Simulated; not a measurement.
A set of 12 reactions (substitution), with CCSD(T)/CBS values in kJ/mol:

```json
{"reaction": "`BCS` + CH₃SH → `CSCS` + BH₃", "ΔE": "41.8"}
{"reaction": "`[CH3][AlH][S]CF` + `OB(F)Br` → `COB(F)Br` + `FC[S][AlH2]`", "ΔE": "89.6"}
{"reaction": "`CB(C)CS` + `O[SiH2]O` → `O[SiH2]OCS` + `CBC`", "ΔE": "98.6"}
{"reaction": "`CC#CC(F)F` + `BCO` → `BCOC(F)F` + `C#CC`", "ΔE": "-14.7"}
{"reaction": "`C[S][GeH2][OH]` + `O[SiH2][TeH]` → `C[Te][SiH2]O` + `[OH][GeH2][SH]`", "ΔE": "-19.5"}
{"reaction": "`O=C(O)C[SiH3]` + `OCO` → `OCOC[SiH3]` + `O=CO`", "ΔE": "88.8"}
{"reaction": "`C#CNC(C)=O` + `CNCN` → `C#CN(C)CN` + `CC(N)=O`", "ΔE": "-31.9"}
{"reaction": "`C[Si](F)(F)C#N` + `O[SiH2]N[SiH2]Cl` → `CO[SiH2]N[SiH2]Cl` + `N#C[SiH](F)F`", "ΔE": "118.3"}
{"reaction": "`OC/C=C/Br` + HI → `Br/C=C/I` + CH₃OH", "ΔE": "22.9"}
{"reaction": "`[CH3][Sn-]1[O]C(C(F)(F)F)=CC(C(F)(F)F)=[O+]1` + `[OH][Sn][OH]` → `[OH][Sn-]1[O]C(C(F)(F)F)=CC(C(F)(F)F)=[O+]1` + `[CH3][Sn][OH]`", "ΔE": "16.2"}
{"reaction": "`C[B](F)[AlH2]` + `N[Si](F)(F)F` → `CN[Si](F)(F)F` + `F[BH][AlH2]`", "ΔE": "96.7"}
{"reaction": "`[CH3][SbH][CH2]S` + `[OH][Al]([F])[Br]` → `C[O][Al]([F])[Br]` + `S[CH2][SbH2]`", "ΔE": "91.1"}
```

Calculated with an electronic-structure code (gas phase, PBE0-D4/def2-TZVP geometries, no zero-point term in ΔE). CBS: MP2 limit from def2 TZ/QZ plus the TZ coupled-cluster correction, frozen cores. This one scheme is used for every species. Double bonds are as drawn, so ΔE can hold a change between cis and trans. DFT in def2-TZVPP. B3LYP here is the variant with VWN-RPA as its local correlation; programs differ in this. def2 core potentials past Kr. For Br, Ge, I, Sb, Sn, Te outer-core shells are correlated without core-valence functions, which leaves a few kJ/mol of doubt a bond. Scalar relativity is left out up to krypton. Each species was taken in one conformer, which may not be the lowest. Close contacts that the SMILES don't draw, and that count in the energies: Al···F 2.00 Å in `FC[S][AlH2]`; S···B 2.35 Å in `CB(C)CS`; O···B 1.68 Å in `BCO`.

Task: Give the mean, mean absolute and largest difference (level minus CCSD(T)/CBS, kJ/mol) for: PBE-D4, B3LYP-D4, PBE, PBE0, B3LYP, HF/def2-TZVPP, MP2/def2-TZVPP, SCS-MP2/def2-TZVPP, CCSD/def2-TZVPP, CCSD(T)/def2-TZVPP, HF/def2-QZVPP, MP2/def2-QZVPP, MP2/CBS(def2), CCSD/CBS(def2). (Estimate.)

Result: Computed: 
```json
{"level": "PBE-D4", "mean": "0.9", "mean absolute": "4.7", "largest": "14.9"}
{"level": "B3LYP-D4", "mean": "-3.9", "mean absolute": "5.0", "largest": "-13.4"}
{"level": "PBE", "mean": "1.7", "mean absolute": "5.8", "largest": "16.3"}
{"level": "PBE0", "mean": "1.8", "mean absolute": "5.0", "largest": "-11.4"}
{"level": "B3LYP", "mean": "-2.6", "mean absolute": "6.0", "largest": "-18.2"}
{"level": "HF/def2-TZVPP", "mean": "-8.9", "mean absolute": "13.3", "largest": "-39.8"}
{"level": "MP2/def2-TZVPP", "mean": "1.8", "mean absolute": "3.8", "largest": "9.0"}
{"level": "SCS-MP2/def2-TZVPP", "mean": "-2.2", "mean absolute": "3.0", "largest": "-6.1"}
{"level": "CCSD/def2-TZVPP", "mean": "-1.3", "mean absolute": "3.7", "largest": "-10.7"}
{"level": "CCSD(T)/def2-TZVPP", "mean": "-0.8", "mean absolute": "2.2", "largest": "-7.0"}
{"level": "HF/def2-QZVPP", "mean": "-9.3", "mean absolute": "13.5", "largest": "-40.4"}
{"level": "MP2/def2-QZVPP", "mean": "2.1", "mean absolute": "4.9", "largest": "9.3"}
{"level": "MP2/CBS(def2)", "mean": "2.6", "mean absolute": "5.9", "largest": "10.9"}
{"level": "CCSD/CBS(def2)", "mean": "-0.5", "mean absolute": "2.0", "largest": "-5.7"}
```

The largest T1 diagnostic in the set is 0.018, for `[OH][Sn][OH]` (customary mark 0.02).

CCSD(T)/CBS is a level of theory with its own doubt, and the functionals carry their triple-zeta basis error, so these figures describe this set and don't rank the functionals.

Wall times of runs on species here (2 to 19 atoms): PBE-D4/def2-TZVPP single point (48 runs), 0.4 to 4.3 s each on 2 to 11 threads, plus one NVIDIA H100 GPU for 3 of the runs; PBE0-D4/def2-TZVPP single point (48 runs), 0.35 to 5.5 s each on 2 to 11 threads, plus one NVIDIA H100 GPU for 3 of the runs; CCSD(T)/def2-QZVPP single point (10 runs), 2.6 s to 8 min each on 2 to 4 threads, plus one NVIDIA H100 GPU for 5 of the runs; MP2/def2-QZVPP single point (37 runs), 4.9 to 45 s each on 2 to 11 threads, plus one NVIDIA H100 GPU for 3 of the runs; PBE0-D4/def2-TZVP vibrational analysis (33 runs), 3.5 s to 3.7 min each on 2 to 4 threads; CCSD(T)/def2-TZVPP single point (48 runs), 0.8 s to 16 min each on 2 to 11 threads, plus one NVIDIA H100 GPU for 7 of the runs. They ran on various AMD EPYC, Arm Neoverse and Intel Xeon processors (where recorded). Some hosts and some GPUs were shared, so the times are rough. The program was a development build.
